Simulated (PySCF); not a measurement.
PySCF 2.14 output of an unrestricted r2SCAN calculation on a single atom or ion in cc-pVDZ-X2C, with the spin-free X2C one-electron Hamiltonian (Gaussian nucleus):

```
SCF conv_tol = 1e-09
number electrons alpha = 52  beta = 47
    J. W. Furness, A. D. Kaplan, J. Ning, J. P. Perdew, and J. Sun.,  J. Phys. Chem. Lett. 11, 8208-8215 (2020)
    J. W. Furness, A. D. Kaplan, J. Ning, J. P. Perdew, and J. Sun.,  J. Phys. Chem. Lett. 11, 9248-9248 (2020)
    J. W. Furness, A. D. Kaplan, J. Ning, J. P. Perdew, and J. Sun.,  J. Phys. Chem. Lett. 11, 8208-8215 (2020)
    J. W. Furness, A. D. Kaplan, J. Ning, J. P. Perdew, and J. Sun.,  J. Phys. Chem. Lett. 11, 9248-9248 (2020)
cycle= 1 E= -33827.8780289931  delta_E= -0.0182  |g|= 0.135  |ddm|= 0.744
cycle= 2 E= -33827.8762341919  delta_E= 0.00179  |g|= 0.183  |ddm|= 0.307
cycle= 3 E= -33827.8810251939  delta_E= -0.00479  |g|= 0.0116  |ddm|= 0.117
cycle= 4 E= -33827.8812117136  delta_E= -0.000187  |g|= 0.00351  |ddm|= 0.084
cycle= 5 E= -33827.8813114735  delta_E= -9.98e-05  |g|= 0.0009  |ddm|= 0.105
cycle= 6 E= -33827.8813133431  delta_E= -1.87e-06  |g|= 0.000247  |ddm|= 0.0121
cycle= 7 E= -33827.8813135711  delta_E= -2.28e-07  |g|= 0.000128  |ddm|= 0.00386
cycle= 8 E= -33827.8813137347  delta_E= -1.64e-07  |g|= 8.71e-05  |ddm|= 0.00242
cycle= 9 E= -33827.8813138833  delta_E= -1.49e-07  |g|= 1.48e-05  |ddm|= 0.00471
cycle= 10 E= -33827.8813138849  delta_E= -1.58e-09  |g|= 4.42e-06  |ddm|= 0.000472
cycle= 11 E= -33827.881313885  delta_E= -8e-11  |g|= 1.36e-06  |ddm|= 9.66e-05
converged SCF energy = -33827.881313885  <S^2> = 8.8576084  2S+1 = 6.0357629
```

The run itself started from symmetry-adapted Hartree-Fock orbitals and held the occupation by maximum overlap, on a logarithmic radial grid, so the iterations belong to that start.

**Question.** Which element, charge and spin multiplicity is this?

**Answer.** Es (einsteinium, neutral), multiplicity 6; the state was [Rn] 5f10 7s2 7p1, one real determinant (an excited configuration).

⟨L²⟩ = 36.35 against 56 for a pure K term, so this real determinant mixes terms. Spin-orbit coupling, absent here, splits the open shell strongly. ⟨S²⟩ = 8.86 against 8.75 shows spin contamination.
